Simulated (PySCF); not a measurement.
C₅H₁₄AsGa.
Geometry (PBE0-D3(BJ)/def2-SVP, Å), atoms numbered from 1 in this order:
```
atom  x, y, z in Å
As1    2.843    0.539   -0.169
Ga2    1.222   -0.963   -1.678
C3    -0.452   -0.589   -0.665
C4    -0.496   -1.031    0.799
C5    -1.761   -0.367    1.371
C6    -2.019    0.874    0.484
C7    -0.895    0.874   -0.568
H8     3.588    1.718   -0.755
H9     2.304    1.265    1.044
H10    4.033   -0.087    0.525
H11    1.988   -2.324   -1.428
H12    1.481   -0.200   -3.039
H13   -1.246   -1.141   -1.208
H14   -0.488   -2.125    0.926
H15    0.393   -0.650    1.335
H16   -1.649   -0.108    2.436
H17   -2.611   -1.064    1.310
H18   -2.998    0.792   -0.013
H19   -2.043    1.809    1.064
H20   -0.057    1.500   -0.207
H21   -1.206    1.301   -1.534
```

Definitions: NICS(0) = −σiso at the ring centroid; NICS(1) = −σiso and NICS(1)zz = −σzz at ±1 Å along the ring normal z. Level: GIAO PBE0/pcSseg-1 (PySCF, non-relativistic, gas phase) on the PBE0-D3(BJ)/def2-SVP geometry, one conformer. Spin–orbit coupling is left out although an atom past zinc is present.

Ring bond lengths (Å), with Mayer bond orders in brackets: C3–C4 1.531 (1.00), C4–C5 1.539 (1.04), C5–C6 1.547 (1.02), C6–C7 1.539 (1.04), C7–C3 1.531 (1.00).

Task: Give the NICS values of each ring in ppm.

Result: 
| ring | type | NICS(0) | NICS(1), two faces | NICS(1)zz, two faces | rms pucker (Å) | centre to ring atoms, mean (Å) |
| --- | --- | --- | --- | --- | --- | --- |
| C3–C4–C5–C6–C7 | 5-membered carbocycle; formal bonds all single | -5.8 | -4.3 / -4.6 | -5.4 / -5.5 | 0.18 | 1.29 |

Task: What do they say, and how far can they be read as aromaticity?

Result: 
- C3–C4–C5–C6–C7: mean NICS(1)zz -5.5 ppm, shielded. C3, C4, C5, C6, C7 have four or more neighbours; no verdict on aromaticity is drawn.

Task: How shielded are the nuclei of the rings and their hydrogens (means over atoms taken as equivalent)?

Result: 
```
   atoms         environment  σ isotropic (ppm)  principal values of the symmetric part, first atom (ppm)
      C3       sp3 CH carbon              158.0                                       140.9, 162.2, 171.1
 C4 (×2)     ring CH2 carbon              148.5                                       122.6, 154.3, 168.9
 C5 (×2)     ring CH2 carbon              157.3                                       129.3, 166.9, 175.7
     H13    methine hydrogen              30.82                                          26.5, 28.8, 37.1
H14 (×2)  methylene hydrogen              29.37                                          23.9, 28.2, 36.1
H15 (×2)  methylene hydrogen              30.57                                          23.9, 31.8, 35.9
H16 (×2)  methylene hydrogen              29.74                                          24.8, 27.2, 37.2
H17 (×2)  methylene hydrogen              29.79                                          24.2, 27.5, 37.6
```

Task: How do the values depend on the level or the medium?

Result: 
```
                            level  NICS(0), C3–C4–C5–C6–C7  mean NICS(1)zz, C3–C4–C5–C6–C7
               PBE0/pcSseg-1, gas                     -5.8                            -5.5
               WP04/pcSseg-1, gas                     -5.2                            -4.3
PBE0/pcSseg-1, IEF-PCM chloroform                     -6.0                            -5.5
     PBE0/pcSseg-1, IEF-PCM water                     -6.0                            -5.5
```

The geometry is the same throughout; the continuum's cavity takes Bondi-type radii × 1.2.

Hardware: one thread, Intel Xeon at 2.50 GHz (x86_64), no GPU (shared host). Cost: 2.6 min, 1.1 GiB resident at most. This is the whole shielding run at PBE0/pcSseg-1, SCF included.
